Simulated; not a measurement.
Ideal-gas functions of `[SiH3][O][Ge][Cl]` at 800 K and 1 bar, from a frequency run at PBE0-D4/def2-TZVP.

Molar mass 155.17 g/mol, point group Cs (symmetry number 1), electronic degeneracy 1, moments of inertia 131.718, 268.967, 394.749 u Å². Harmonic wavenumbers (cm⁻¹, unscaled): 82, 93, 110, 235, 377, 511, 722, 727, 946, 951, 957, 995, 2233, 2237, 2238.

Use S(trans) = R[1.5 ln M + 2.5 ln T − 1.1517]; rotational temperatures θ = 24.2544 K / I; S(rot) = R[ln(√π/σ · √(T³/θAθBθC)) + 1.5]; for each mode x = 1.438777 ν̃/T, S = R[x/(eˣ − 1) − ln(1 − e⁻ˣ)] and H = RT x/(eˣ − 1); 1 cm⁻¹ = 0.0119627 kJ/mol; R = 8.31446 J/(mol·K).

Question: By hand: the entropy, in J/(mol·K).

Answer: Translation 192.3. Rotation: θ = 0.1841, 0.0902, 0.0614 K, giving 129.2. Vibration, mode by mode: 24.24, 23.19, 21.80, 15.54, 11.70, 9.30, 6.70, 6.65, 4.83, 4.80, 4.76, 4.50, 0.76, 0.76, 0.76, in all 140.3. Electronic 0.0. Sum 461.8 J/(mol·K).

Question: By hand: H − E and G − E in kJ/mol, counted from the electronic energy.

Answer: Zero-point energy ½ × 13414 × 0.0119627 = 80.2; thermal vibration 50.2; translation, rotation and pV give 4 RT = 26.6. H − E = 157.0 kJ/mol, and G − E = 157.0 − 800 × 461.8/1000 = -212.4 kJ/mol.

Vibration gives 30 % of the entropy, 69.2 J/(mol·K) of it from the modes under 150 cm⁻¹: soft modes count most, and the harmonic formula is weakest for them. The sum counts one conformer and one mirror image; others add a mixing term.

Wall-clock times of runs on this molecule (7 atoms): PBE0-D4/def2-TZVP relaxation, 99 s; PBE0-D4/def2-TZVP vibrational analysis, 2.4 min. They ran on 2 threads (processor not recorded). The program was a development build.
